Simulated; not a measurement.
Neutral hassium, configuration [Rn] 5f14 6d6 7s1 6f1 (not the ground configuration).

Calculated with a radial shooting solver on a logarithmic mesh with Libxc functionals: scalar-relativistic Kohn-Sham, PBE, spin-polarised, spherical densities, point nucleus; open shells are filled with parallel spins first (spin-orbit coupling, left out, can overturn this in heavy ions).

Energy parts (eV):
total: -1159877.47
kinetic: 1509505.55
electron-nucleus: -3068855.70
Hartree: 416825.06
exchange-correlation: -17352.39

Orbitals (lengths in bohr, moments of r in powers of bohr; <r^-3> diverges for s and p1/2):
\begin{tabular}{lrrrrr}
orbital & occ. & eigenvalue (eV) & <1/r> & <r^4> & <r^-3> \\ \hline
1s up & 1 & -175167.9 & 173.9 & 7.694e-08 & - \\
1s down & 1 & -175167.9 & 173.9 & 7.694e-08 & - \\
2s up & 1 & -35036.08 & 40.92 & 9.620e-06 & - \\
2s down & 1 & -35035.97 & 40.92 & 9.620e-06 & - \\
2p up & 3 & -26828.60 & 29.84 & 0.00001108 & 97690 \\
2p down & 3 & -26828.50 & 29.84 & 0.00001108 & 97690 \\
3s up & 1 & -9287.966 & 14.66 & 0.0003417 & - \\
3s down & 1 & -9287.924 & 14.66 & 0.0003417 & - \\
3p up & 3 & -7090.023 & 11.65 & 0.0004875 & 25310 \\
3p down & 3 & -7089.981 & 11.65 & 0.0004875 & 25310 \\
3d up & 5 & -5683.812 & 10.55 & 0.0003892 & 2337 \\
3d down & 5 & -5683.737 & 10.55 & 0.0003892 & 2337 \\
4s up & 1 & -2596.480 & 6.402 & 0.006448 & - \\
4s down & 1 & -2596.387 & 6.402 & 0.006448 & - \\
4p up & 3 & -1885.923 & 5.268 & 0.01019 & 7223 \\
4p down & 3 & -1885.838 & 5.268 & 0.01019 & 7223 \\
4d up & 5 & -1350.232 & 4.726 & 0.01241 & 625.4 \\
4d down & 5 & -1350.131 & 4.726 & 0.01241 & 625.4 \\
4f up & 7 & -837.6034 & 4.376 & 0.01163 & 146.3 \\
4f down & 7 & -837.5077 & 4.376 & 0.01163 & 146.3 \\
5s up & 1 & -648.4567 & 3.007 & 0.09678 & - \\
5s down & 1 & -648.2380 & 3.007 & 0.09680 & - \\
5p up & 3 & -415.4908 & 2.477 & 0.1749 & 1996 \\
5p down & 3 & -415.3004 & 2.477 & 0.1748 & 1995 \\
5d up & 5 & -224.3408 & 2.103 & 0.3125 & 149.8 \\
5d down & 5 & -224.1496 & 2.104 & 0.3114 & 149.9 \\
6s up & 1 & -112.1468 & 1.323 & 1.939 & - \\
6s down & 1 & -111.2176 & 1.331 & 1.891 & - \\
6p up & 3 & -54.1430 & 1.003 & 5.317 & 348.5 \\
6p down & 3 & -52.2446 & 1.016 & 5.096 & 359.8 \\
5f up & 7 & -49.2221 & 1.624 & 1.037 & 23.26 \\
5f down & 7 & -48.7619 & 1.631 & 0.9924 & 23.46 \\
7s up & 1 & -14.2765 & 0.4872 & 85.13 & - \\
6d up & 5 & -12.2452 & 0.6445 & 36.52 & 12.78 \\
6d down & 1 & -9.4220 & 0.6430 & 42.24 & 12.99 \\
6f up & 1 & -0.4764 & 0.06655 & 117500 & 0.0006543 \\
\end{tabular}

The highest occupied level is 6f up at -0.476 eV. The density falls to 0.001 e/bohr^3 at r = 4.23 bohr.

Empty levels of this run are not shown, since the potential may be unsettled where no density lies.

The calculation behind this needed 0.89 s (wall time) on one thread (processor not recorded).
